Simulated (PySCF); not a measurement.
**The 38-electron isoelectronic series, spin-free X2C**

All values are computed (PySCF 2.14, energy differences of UHF-based or UKS calculations, no spin-orbit coupling). Each ion has its own even-tempered basis scaled to its charge (19s14p9d4f3g for the first); frozen: [Ar] 3d10. Ionisation energies in eV.

```csv
ion,configuration,UHF,LDA,PBE,PBE0,r2SCAN,MP2 (outer shells),"NIST (with spin-orbit, Breit and QED)"
Lu³³⁺,[Kr] 4d2 (3F),1337.8,1339.0,1339.2,1339.3,1339.3,1337.7,1345 ± 5 (t)
Hf³⁴⁺,[Kr] 4d2 (3F),1408.5,1409.8,1410.0,1410.1,1410.1,1408.4,1417 ± 5 (t)
Re³⁷⁺,[Kr] 4d2 (3F),1631.4,1632.7,1633.0,1633.0,1633.0,1631.3,1641 ± 4 (t)
Ir³⁹⁺,[Kr] 4d2 (3F),1788.8,n/a,n/a,n/a,n/a,1788.6,1801 ± 4 (t)
Pt⁴⁰⁺,[Kr] 4d2 (3F),1870.2,1871.5,1871.8,1871.8,1871.8,1870.0,1883 ± 4 (t)
Pb⁴⁴⁺,[Kr] 4d2 (3F),2213.3,2214.7,2215.0,2215.0,2214.9,2213.1,2230 ± 4 (t)
Bi⁴⁵⁺,[Kr] 4d2 (3F),2303.5,2304.9,2305.2,2305.2,2305.1,2303.2,2321 ± 4 (t)
Po⁴⁶⁺,[Kr] 4d2 (3F),2395.5,2396.9,2397.2,2397.2,2397.1,2395.2,2414 ± 4 (t)
Rn⁴⁸⁺,[Kr] 4d2 (3F),2584.9,2586.3,2586.6,2586.6,2586.5,2584.6,2606 ± 4 (t)
```

Problem. Interpolate the row of At⁴⁷⁺.

Solution. configuration [Kr] 4d2 (3F); UHF 2489.3; LDA 2490.6; PBE 2491.0; PBE0 2491.0; r2SCAN 2490.9; MP2 (outer shells) 2489.0; NIST (with spin-orbit, Breit and QED) 2510 ± 4 (t).

Each ion has its own basis, so a series isn't perfectly smooth.

NIST values marked (s) are semi-empirical, (t) theoretical. Open shells are high-spin determinants of the terms that Hund's rules give.

Spin-orbit coupling of the open shells is absent from the calculated values and included in NIST's; it grows fast with Z.
